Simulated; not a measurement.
Results of a calculation; reference values are marked as such.
All-electron atom: U XVI in [Xe] 4f14 5d9. Level of theory: scalar-relativistic Kohn-Sham, r2SCAN, spin-polarised, spherical densities, finite nucleus; open shells are filled with parallel spins first (spin-orbit coupling, left out, can overturn this in heavy ions); meta-GGA in the generalised Kohn-Sham scheme; Fermi nuclear charge, rms radius 5.8571 fm (a radial shooting solver on a logarithmic mesh with Libxc functionals).

Unscreened Slater integrals over Kohn-Sham orbitals (cm^-1). They are taken over the spin-up orbitals.

integral    value
F0(5d,5d)  237060
F2(5d,5d)  126930
F4(5d,5d)   87240
F0(5d,5p)  250740
F2(5d,5p)  132820
G1(5d,5p)  166190
G3(5d,5p)  105560
F0(5d,5s)  260790
G2(5d,5s)  118440
F0(5p,5p)  268050
F2(5p,5p)  145370
F0(5p,5s)  281280
G1(5p,5s)  187610
F0(5s,5s)  297720

Derived for the open shells (J is the average intra-shell exchange parameter used in DFT+U). 5d: Racah B = F2/49 - 5 F4/441 = 1601 cm^-1, C = 35 F4/441 = 6924 cm^-1, C/B = 4.32, F4/F2 = 0.687, J = (F2 + F4)/14 = 15300 cm^-1.

The calculation behind this needed 0.22 s of wall time on one thread (processor not recorded).
